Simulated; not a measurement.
Reactions of CH₆BNS, SMILES `BNCS`.

Calculated with an electronic-structure code (gas phase, PBE0-D4/def2-TZVP geometries, no zero-point term in ΔE). CBS: MP2 limit from def2 TZ/QZ plus the TZ coupled-cluster correction, frozen cores. This one scheme is used for every species. Double bonds are as drawn, so ΔE can hold a change between cis and trans. DFT in def2-TZVPP. B3LYP here is the variant with VWN-RPA as its local correlation; programs differ in this. For Ge outer-core shells are correlated without core-valence functions, which leaves a few kJ/mol of doubt a bond. Scalar relativity is left out up to krypton. Each species was taken in one conformer, which may not be the lowest. Close contacts that the SMILES don't draw, and that count in the energies: H···Al 1.99 Å in `B[NH][AlH][Cl]`.

```tsv
reaction	CCSD(T)/CBS(def2) (kcal/mol)
`BNCS` + `[NH2][AlH][Cl]` → `B[NH][AlH][Cl]` + `NCS`	8.7
`BNCS` + `N=C([SiH3])S` → `BSC(=N)[SiH3]` + `NCS`	14.2
`BNCS` + `O/C=C/[SiH2][SiH3]` → `B[SiH2]/C=C/O` + `[SiH3]NCS`	?
`BNCS` + `OC=S` → `S=COCS` + `BN`	1.7
`BNCS` + H₂O → `BNCO` + H₂S	4.0
`BNCS` + `[Cl][GeH3]` → `[BH2][GeH2][Cl]` + `NCS`	?
`BNCS` + `[SiH3][SiH2]N[SiH2]Cl` → `BN([SiH2][SiH3])[SiH2]Cl` + `NCS`	8.3
`BNCS` + CH₃NH₂ → `CNCS` + `BN`	-0.5
`BNCS` + `N=C(O)[SiH3]` → `B/N=C(/O)[SiH3]` + `NCS`	?
`BNCS` + `CB1C=C1` → `BB1C=C1` + `CNCS`	53.3
```

(1) Fill in the missing values. (Best estimate.)

Largest T1 diagnostic: 0.018, for `OC=S`.

## Answers

(1) The calculation gave: `BNCS` + `O/C=C/[SiH2][SiH3]` → `B[SiH2]/C=C/O` + `[SiH3]NCS`: +33.2 kcal/mol; `BNCS` + `[Cl][GeH3]` → `[BH2][GeH2][Cl]` + `NCS`: +39.5 kcal/mol; `BNCS` + `N=C(O)[SiH3]` → `B/N=C(/O)[SiH3]` + `NCS`: +12.1 kcal/mol.

Wall times of runs on species here (3 to 15 atoms): PBE0-D4/def2-TZVPP single point (25 runs), 0.2 to 8 s each on 2 to 4 threads, plus one NVIDIA H100 GPU for one of the runs; PBE0-D4/def2-TZVP vibrational analysis (19 runs), 0.8 s to 6.3 min each on 2 to 4 threads. They ran on various AMD EPYC, Arm Neoverse and Intel Xeon processors (where recorded). Some hosts and some GPUs were shared with other jobs. The program was a development build.
